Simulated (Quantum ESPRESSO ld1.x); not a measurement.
Results of a calculation; reference values are marked as such.
Es2+, configuration [Rn] 5f11. Level of theory: scalar-relativistic Kohn-Sham, LDA (Slater exchange, Perdew-Zunger correlation), spin-polarised, spherical densities, point nucleus; open shells are filled with parallel spins first (ld1.x of Quantum ESPRESSO 7.5).

Unscreened Slater integrals over Kohn-Sham orbitals (eV). They are taken over the spin-up orbitals.

F0(5f,5f): 21.945
F2(5f,5f): 10.744
F4(5f,5f): 6.9732
F6(5f,5f): 5.1063
F0(5f,6p): 17.206
F2(5f,6p): 7.4698
G2(5f,6p): 4.8980
G4(5f,6p): 3.5923
F0(5f,6s): 20.186
G3(5f,6s): 6.2652
F0(5f,5d): 25.788
F2(5f,5d): 12.202
F4(5f,5d): 7.8734
G1(5f,5d): 14.570
G3(5f,5d): 9.0042
G5(5f,5d): 6.4285
F0(6p,6p): 15.179
F2(6p,6p): 8.2719
F0(6p,6s): 16.762
G1(6p,6s): 10.137
F0(6p,5d): 18.657
F2(6p,5d): 5.9872
G1(6p,5d): 1.6740
G3(6p,5d): 1.6050
F0(6s,6s): 19.231
F0(6s,5d): 22.690
G2(6s,5d): 3.8950
F0(5d,5d): 32.238
F2(5d,5d): 17.025
F4(5d,5d): 11.614

Derived for the open shells (J is the average intra-shell exchange parameter used in DFT+U). 5f: F4/F2 = 0.649, F6/F2 = 0.475, J = (286 F2 + 195 F4 + 250 F6)/6435 = 0.8872 eV.

Run time: the run behind this took 1.1 s of wall time on one thread (processor not recorded).
